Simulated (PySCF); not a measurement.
How exact exchange moves a shielding

Molecule: SMILES C(S[SiH3])[SiH2][SeH], CH8SSeSi2.

Atom-mapped SMILES (the numbers label the heavy atoms): `[SiH3:1][S:2][CH2:3][SiH2:4][SeH:5]`. Each H is labelled by its parent atom.

GIAO shieldings (ppm, equivalent atoms averaged) in PySCF on the PBE0-D3(BJ)/def2-SVP geometry, basis pcSseg-1, gas phase, non-relativistic:

```csv
functional,exact exchange (%),σ(Si4),σ(Si1),σ(S2),σ(C3)
BLYP,0,346.8,369.7,658.6,152.9
BP86,0,358.0,378.0,679.7,159.2
PBE,0,359.8,379.8,682.2,159.3
B3LYP,20,360.4,382.0,685.2,159.3
mPW1PW91,25,374.0,392.7,709.5,166.0
BHandHLYP,50,380.4,400.9,718.9,167.2
HF,100,416.1,435.3,770.1,178.9
```

Question: Fit each shielding as a line in the percentage of exact exchange.

Answer: σ(Si4) = 354.0 + 0.60 x (rms 5.0 ppm); σ(Si1) = 374.9 + 0.59 x (rms 3.9 ppm); σ(S2) = 673.8 + 0.96 x (rms 8.8 ppm); σ(C3) = 157.2 + 0.22 x (rms 2.5 ppm). The functionals also differ in their semilocal parts, which the line can't hold; Hartree–Fock has no correlation at all.

Question: What does the line predict for PBE0 (25 %), and what does the run give?

Answer: σ(Si4): 369.0 predicted, 376.0 computed; σ(Si1): 389.6 predicted, 394.8 computed; σ(S2): 697.8 predicted, 713.0 computed; σ(C3): 162.7 predicted, 166.6 computed ppm.

Timing: 8 timed runs behind this (inputs of 13 atoms) took 19 to 37 s of wall time each (median 25 s), on one thread of Arm Neoverse N1 or Arm Neoverse V1. For example: HF/pcSseg-1 NMR shielding, 19 s; BP86/pcSseg-1 NMR shielding, 37 s. The times give a sense of scale, and aren't a controlled comparison. The hosts were shared with other jobs, which can slow a run.
